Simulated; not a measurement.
A made-up structure of C$_{3}$H$_{4}$Si, closed shell:

```
8
angstrom
C 1.3503 1.9416 -0.6366
C 0.7141 1.0570 -0.1170
Si -0.9879 -1.5048 -0.1482
C -0.2266 -0.2448 0.6963
H 1.9111 2.7203 -1.1014
H -0.2562 -0.1445 1.7512
H -0.9326 -1.6161 -1.5627
H -1.7212 -2.5130 0.5317
```

It is relaxed with PBE-D4/def2-SVP and then PBE0-D4/def2-TZVP. Atoms count as bonded within 1.22 times the sum of their covalent radii (H–H: 0.88 Å). The end point is not checked to be a true minimum.

(1) Does its bonding change? (Judge from chemistry; the calculation decides.)

## Answers

(1) Computed: No: no bond forms or breaks.

Where it ends: The first stage lowers the energy by 1.73 eV in 9 steps. It ends as C₃H₄Si (C#CC=[SiH2]):
```xyz
8
angstrom
C 1.2375 1.7818 -0.5652
C 0.6067 0.9091 -0.0188
Si -0.9149 -1.4009 -0.1906
C -0.1258 -0.1049 0.6127
H 1.7935 2.5514 -1.0444
H -0.1956 -0.0606 1.6974
H -0.8897 -1.5645 -1.6567
H -1.6607 -2.4159 0.5791
```

For scale, one of the runs: PBE0-D4/def2-TZVP relaxation, 154 basis functions, launched by `dft run in.yaml --threads 2 --pin off --events-out ev --progress --plain --max-ram 4352MiB`. Hardware: 2 CPU threads of an Arm Neoverse V2, shared host. Wall time about 21 s.
